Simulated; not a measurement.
All-electron atom: the einsteinium ion Es83+ in [Ne] 3s2 3p4.

Method: non-relativistic Kohn-Sham, TPSS, spin-polarised, spherical densities, point nucleus; open shells are filled with parallel spins first (spin-orbit coupling, left out, can overturn this in heavy ions); meta-GGA in the generalised Kohn-Sham scheme; relativity is left out, which matters for an element this heavy; computed with a radial shooting solver on a logarithmic mesh with Libxc functionals.

Energy parts (hartree):
part                       energy
total                 -21404.0828
kinetic                21403.3389
electron-nucleus      -44230.2732
Hartree                 1629.1180
exchange-correlation    -206.2664

Orbitals (lengths in bohr, moments of r in powers of bohr; <r^-3> diverges for s and p1/2; r(max) is where P^2 peaks):
orbital  occ.  eigenvalue (hartree)       <r^4>   r(max)  <r^-3>
1s up       1             -4586.100   2.432e-07  0.01014       -
1s down     1             -4585.737   2.432e-07  0.01014       -
2s up       1             -1030.006  0.00003560  0.05443       -
2s down     1             -1029.821  0.00003554  0.05443       -
2p up       3             -1010.479  0.00002185  0.04207   36080
2p down     3             -1010.133  0.00002183  0.04208   36070
3s up       1             -430.1394   0.0008639   0.1406       -
3s down     1             -429.0348   0.0008673   0.1407       -
3p up       3             -422.4185   0.0007182   0.1309    9717
3p down     1             -421.2863   0.0007209   0.1310    9708

The highest occupied level is 3p down at -11463.8 eV. The density falls to 0.001 e/bohr^3 at r = 0.44 bohr. The electron density at the nucleus is 7.011e+05 e/bohr^3. Virial ratio -V/T = 2.00003. The spin density at the nucleus is 21.04 e/bohr^3 (1s -14.19, 2s 4.39, 3s 30.84).

Cost: the calculation behind this took 0.08 s on one thread (processor not recorded).
